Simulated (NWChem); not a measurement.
```tsv
	SMILES	formula	geometry optimised at
A	Cl[Si@@H](O[SiH3])N	Si2NH6OCl	PBE0/def2-SVP
B	COB(F)C=O	C2H4BFO2	B3LYP/6-31G* (spherical d)
C	O[Si@@](Cl)(N)[SiH3]	Si2NH6OCl	PBE0/def2-SVP
D	N[Si@@H](O)[SiH2]Cl	Si2NH6OCl	PBE0/def2-SVP
```

Rank by dipole moment, lowest first, as NWChem gives it at PBE0/def2-TZVP. Flexible species stand in one conformer each, which need not be the lowest.

B (0.91 D), D (1.54 D), A (2.31 D), C (2.58 D)
